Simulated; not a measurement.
Th34+, 56 electrons, occupied as [Kr] 4d10 4f10.

All-electron calculation, Dirac Kohn-Sham, exchange-only PBE, spin-unpolarised, spherical densities, finite nucleus; open shells fill j = l - 1/2 first; Fermi nuclear charge, rms radius 5.7848 fm. Program: a radial shooting solver on a logarithmic mesh with Libxc functionals.

Energy parts (Ry):
total: -51852.6148
kinetic: 62906.0308
electron-nucleus: -128401.7028
Hartree: 14463.9791
exchange: -820.9219

Orbitals (lengths in bohr, moments of r in powers of bohr; r(max) is where P^2 peaks; r(90%) holds 90 % of the orbital's charge):
| orbital | occ. | eigenvalue (Ry) | r(90%) | <r^4> | r(max) | small-component weight |
|---|---|---|---|---|---|---|
| 1s1/2 | 2 | -8145.383 | 0.0261 | 2.204e-07 | 0.008453 | 1.21e-01 |
| 2s1/2 | 2 | -1577.210 | 0.0923 | 0.00003021 | 0.05020 | 2.84e-02 |
| 2p1/2 | 2 | -1524.378 | 0.0801 | 0.00001735 | 0.03600 | 2.86e-02 |
| 2p3/2 | 4 | -1271.874 | 0.0933 | 0.00003164 | 0.04468 | 2.44e-02 |
| 3s1/2 | 2 | -456.4790 | 0.224 | 0.001065 | 0.1414 | 9.76e-03 |
| 3p1/2 | 2 | -432.2513 | 0.216 | 0.0009046 | 0.1310 | 9.72e-03 |
| 3p3/2 | 4 | -374.1062 | 0.240 | 0.001397 | 0.1482 | 8.50e-03 |
| 3d3/2 | 4 | -335.0643 | 0.215 | 0.0008861 | 0.1141 | 8.38e-03 |
| 3d5/2 | 6 | -323.1005 | 0.222 | 0.001004 | 0.1187 | 8.07e-03 |
| 4s1/2 | 2 | -171.6669 | 0.463 | 0.01995 | 0.3118 | 3.68e-03 |
| 4p1/2 | 2 | -160.7365 | 0.465 | 0.02004 | 0.3074 | 3.60e-03 |
| 4p3/2 | 4 | -144.7472 | 0.508 | 0.02883 | 0.3392 | 3.16e-03 |
| 4d3/2 | 4 | -127.1583 | 0.510 | 0.02868 | 0.3254 | 2.97e-03 |
| 4d5/2 | 6 | -124.0750 | 0.523 | 0.03159 | 0.3344 | 2.87e-03 |
| 4f5/2 | 6 | -101.3877 | 0.509 | 0.02767 | 0.2801 | 2.57e-03 |
| 4f7/2 | 4 | -100.5363 | 0.515 | 0.02885 | 0.2838 | 2.53e-03 |

The highest occupied level is 4f7/2 at -1367.9 eV. For comparison, the ionisation energy in NIST's Atomic Spectra Database is 1380 eV (theoretical). In exact Kohn-Sham theory the highest level is minus the ionisation energy, but local and semilocal functionals leave it too shallow, through self-interaction and a potential that decays too fast; potentials with the right tail come closer.

Beside tabulated values, note that spin-unpolarised runs miss the spin-polarisation part of the exchange energy of open shells.

The run behind this took 0.1 s of wall time on one thread (processor not recorded).
